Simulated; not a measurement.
The gradient vanishes at this geometry of disilylmethane.

```xyz
11

Si     2.0121    -0.0001     0.0000
C     -0.0001     0.0000     0.0000
Si    -2.0121     0.0002     0.0000
H      3.5394    -0.0003     0.0000
H      1.9780    -1.5096     0.0000
H      1.9782     1.5093     0.0000
H      0.0002     1.0579     0.0000
H      0.0000    -1.0579     0.0000
H     -3.5394     0.0003     0.0000
H     -1.9784    -1.5093     0.0000
H     -1.9780     1.5097     0.0000
```
Charge 0, spin multiplicity 1.

Minimum or saddle, according to B3LYP (VWN5)-D3(BJ)/def2-TZVP, restricted as run?

Saddle of order 4, 1589i, 1155i, 952i, 875i cm⁻¹. Vibrational wavenumbers (cm⁻¹): 1589i, 1155i, 952i, 875i, 67, 113, 114, 276, 604, 667, 739, 788 (the lowest ones). The lowest imaginary mode moves mainly H6, H5, H11, H10, H9. Stepping along it and relaxing lowers the energy by 200.1 kcal/mol: the bonds are kept (that point against this one: C–Si 1.88 against 2.01 Å; H–Si 1.48 against 1.51/1.53 Å; sorted bond angles differing by up to 73°), and the point group is then C2v (minimum). The finite-difference Hessian keeps the D3 coordination weights fixed.  So large a drop along so stiff a mode may mean that the electronic configuration changes on the way.
